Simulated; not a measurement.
Consider the ligand exchange at a Ge–N bond: `C[O][Ge]([NH2])([O]C)[O]C` + CH₃OH → `C[O][Ge]([O]C)([O]C)[O]C` + NH₃.

Calculated with an electronic-structure code (gas phase, PBE0-D4/def2-TZVP geometries, no zero-point term in ΔE). CCSD(T)/CBS adds triple-zeta CCSD(T) − MP2 to the extrapolated MP2 energy (def2 sets, frozen cores). This one scheme is used for every species. DFT in def2-TZVPP. For Ge outer-core shells are correlated without core-valence functions, which leaves a few kJ/mol of doubt a bond. Scalar relativity is left out up to krypton. One conformer a species, not always the lowest.

Task: Is it downhill or uphill in electronic energy at CCSD(T)/CBS, and by how much? (An estimate is asked.)

Result: The calculation gave: Downhill: ΔE = -0.23 eV.

Task: What do these levels give: BLYP-D4, r2SCAN, BHLYP, MP2/def2-SVP, HF/def2-TZVPP, SCS-MP2/def2-QZVPP? (An estimate is asked.)

Result: The calculation gave: BLYP-D4 -0.25, r2SCAN -0.23, BHLYP -0.19, MP2/def2-SVP -0.25, HF/def2-TZVPP -0.21, SCS-MP2/def2-QZVPP -0.24 eV.

Largest T1 diagnostic among the species: 0.012.

The D4 term adds −0.05 eV with B3LYP and −0.03 eV with PBE0; it sums over pairs of atoms, weighted by their polarisabilities, and B3LYP, whose exchange is more repulsive, gets the larger term. Leaving LDA and LC-ωPBE aside and taking each functional with its dispersion term where it has one, the values, not all of them listed here, spread over 0.09 eV, from B97M-V to HSE06-D4.

B3LYP here is the variant with VWN-RPA as its local correlation; programs differ in this.

Wall times of runs on species here (4 to 21 atoms): CCSD(T)/def2-SVP single point (4 runs), 0.51 to 8 s each on 2 to 4 threads, plus one NVIDIA H100 GPU for 2 of the runs; CCSD(T)/def2-QZVPP single point (2 runs), 10 to 87 s each on 2 threads. The processor was AMD EPYC 7R13 (where recorded). Some hosts and some GPUs were shared, so the times are rough. The program was a development build.
